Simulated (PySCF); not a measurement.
Averaged over atoms made equivalent by symmetry, fast rotation or ring inversion, no relativistic terms, one computed conformer, no solvent. Geometry from GFN2-xTB; shielding tensors at PBE0/pcSseg-1 (GIAO); PySCF.

Referencing at the same level of theory: TMS for ¹H (σref 31.72), ¹³C (σref 186.93). Shifts are as computed. Against solution values, carbons near 30 ppm lie about +3 ppm off and those near 130 ppm about +5 ppm. Of 1211 compounds with measured shifts, 218 miss one by over three times the rms of a fit or turn the order of signals round; such compounds aren't used in these exercises.

(1) Order these molecules by the shift of their most deshielded carbon-bound hydrogen, lowest δ first.
A. CCP(CC)CC
B. Cc1cpcn1C(C)C
C. COC1=CO[Si@H](F)C1
D. CC1=NN(C)CC1
E. CCn1nnc(C(F)(F)F)c1C

(2) How many ¹³C and ¹H signals does each give (equivalence by symmetry and fast rotation, but not about amide C–N or C=N bonds)? `Cc1cpcn1C(C)C`, `CCn1nnc(C(F)(F)F)c1C`, `CCP(CC)CC`, `COC1=CO[Si@H](F)C1`, `CC1=NN(C)CC1`

Answers

(1) A (1.31 ppm, hydrogen on an sp3 CH2 bonded to P), D (3.13 ppm, hydrogen on an sp3 CH2 bonded to N), E (4.40 ppm, hydrogen on an sp3 CH2 bonded to N), C (5.94 ppm, hydrogen on an alkene carbon bearing oxygen), B (8.04 ppm, hydrogen on an aromatic CH next to a ring nitrogen).

(2) Cc1cpcn1C(C)C: 6 C, 5 H; CCn1nnc(C(F)(F)F)c1C: 6 C, 3 H; CCP(CC)CC: 2 C, 2 H; COC1=CO[Si@H](F)C1: 4 C, 5 H; CC1=NN(C)CC1: 5 C, 4 H.

Time and hardware: 5 timed runs behind this (PBE0/pcSseg-1 NMR shielding; inputs of 15 to 22 atoms) needed 29 s to 2.4 min of wall time each (median 78 s), on one thread of various AMD EPYC and Arm Neoverse processors (where recorded). Some hosts were shared with other jobs.
